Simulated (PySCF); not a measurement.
The dipole of `CSC[C@@H]([SiH3])[C@@H](C)CO` from its density and from atomic charges.

Coordinates (GFN2-xTB, Å) and charges (e) from the PBE0/pcSseg-1 density (PySCF):

```tsv
atom	x	y	z	Mulliken	IAO	Hirshfeld	ESP-fitted
C1	3.265	-0.908	0.524	-0.3792	-0.5049	-0.1214	-0.4259
S2	2.464	-0.605	-1.075	-0.0626	+0.0590	-0.0077	-0.1830
C3	1.317	0.747	-0.616	-0.2793	-0.3288	-0.0729	-0.4918
C4	0.174	0.332	0.292	-0.5145	-0.3688	-0.1118	+0.1524
Si5	-0.807	1.899	0.799	+0.5551	+0.5963	+0.2703	+0.2287
C6	-0.667	-0.785	-0.330	-0.3262	-0.1034	-0.0340	+0.5529
C7	-1.433	-1.563	0.735	-0.1915	-0.4174	-0.1216	-0.5745
C8	-1.639	-0.215	-1.361	+0.0966	-0.0533	+0.0049	-0.1996
O9	-2.467	0.723	-0.707	-0.4592	-0.5260	-0.1599	-0.5312
H10	3.667	0.026	0.907	+0.1429	+0.1514	+0.0450	+0.1554
H11	4.068	-1.614	0.340	+0.1538	+0.1687	+0.0521	+0.2014
H12	2.552	-1.335	1.223	+0.1470	+0.1479	+0.0412	+0.1434
H13	1.923	1.526	-0.151	+0.1621	+0.1459	+0.0402	+0.2010
H14	0.955	1.118	-1.574	+0.1556	+0.1470	+0.0391	+0.1837
H15	0.615	-0.072	1.208	+0.1511	+0.1338	+0.0341	+0.0243
H16	-1.004	2.816	-0.324	-0.1086	-0.1331	-0.0900	-0.0923
H17	0.150	2.599	1.684	-0.1173	-0.1597	-0.1089	-0.1518
H18	-1.976	1.621	1.617	-0.0759	-0.1140	-0.0821	-0.0715
H19	0.002	-1.477	-0.858	+0.1408	+0.1394	+0.0205	-0.1019
H20	-2.132	-0.908	1.247	+0.1250	+0.1457	+0.0341	+0.1287
H21	-1.990	-2.380	0.280	+0.1083	+0.1365	+0.0392	+0.1364
H22	-0.748	-1.985	1.467	+0.1112	+0.1358	+0.0394	+0.1155
H23	-2.249	-1.022	-1.789	+0.1126	+0.1264	+0.0375	+0.0869
H24	-1.081	0.263	-2.176	+0.1054	+0.1157	+0.0345	+0.0928
H25	-2.972	1.224	-1.353	+0.2466	+0.3600	+0.1790	+0.4201
```

Q: Form Σ q r in debye for every column and set it beside the full dipole.

A: The full density gives (-1.01, -0.49, -0.81) D, 1.39 D in size; dipole vectors point from the negative to the positive end.

```json
{"scheme": "Mulliken", "μx": "-0.85", "μy": "-0.43", "μz": "-0.25", "size (D)": "0.98", "share of the full size (%)": "71", "angle to the full dipole (°)": "21"}
{"scheme": "IAO", "μx": "-0.65", "μy": "-0.49", "μz": "-1.81", "size (D)": "1.98", "share of the full size (%)": "143", "angle to the full dipole (°)": "31"}
{"scheme": "Hirshfeld", "μx": "-0.70", "μy": "-0.53", "μz": "-1.41", "size (D)": "1.66", "share of the full size (%)": "120", "angle to the full dipole (°)": "24"}
{"scheme": "ESP-fitted", "μx": "-0.91", "μy": "-0.50", "μz": "-0.82", "size (D)": "1.32", "share of the full size (%)": "95", "angle to the full dipole (°)": "4"}
```

Q: Which set comes closest?

A: Length of the difference vector: ESP-fitted 0.11 D, Mulliken 0.59 D, Hirshfeld 0.68 D, IAO 1.06 D. Closest: ESP-fitted. The schemes that divide the density aren't constrained to reproduce the dipole.

Q: What is left for the Hirshfeld atoms' own dipoles?

A: The shares of the density sum to the whole, so what Σ q r misses lies in dipoles about the nuclei. The atomic dipoles sum to (-1.01, -0.49, -0.81) − (-0.70, -0.53, -1.41) = (-0.31, 0.04, 0.60) D, 0.68 D in size.

Q: With the origin at the mean of the coordinates, (0.000, 0.001, 0.000) Å, which are the largest single terms, by size, of the ESP-fitted dipole along the direction of the full one?

A: H25 +5.10, O9 -5.00, C1 +4.85, C7 -3.23, C6 +2.54 D; all 25 atoms together +1.32 D. The single terms depend on the origin, their sum doesn't.

Q: Give the size of the full dipole in other units.

A: 1.39 D = 0.547 au = 0.289 e·Å = 4.64 × 10⁻³⁰ C·m.

Geometry: GFN2-xTB, one conformer, isolated molecule.

The PBE0/pcSseg-1 NMR shielding run behind this (25 atoms in its input) took 65 s on one thread of Arm Neoverse V1, with a peak memory of 1.1 GiB. The host was shared, so the time is rough.
